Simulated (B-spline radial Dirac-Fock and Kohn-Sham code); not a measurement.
Level of theory: Dirac-Fock ΔSCF + Breit + QED; an atomic code on a B-spline grid. Free neutral atoms.

Q: Order these X-ray lines by photon energy, lowest first.
A. Fm Kα1
B. Ra Kβ2'
C. Dy Kβ2'
D. Ra Kβ3
E. Po Kα1
F. At Kα2

A: C (53482.7 eV), F (78942.2 eV), E (79284.7 eV), D (99418.8 eV), B (103023.9 eV), A (121052.9 eV).

Values without a named source are computed, but for edge energies of neutral atoms, which are taken from tables.
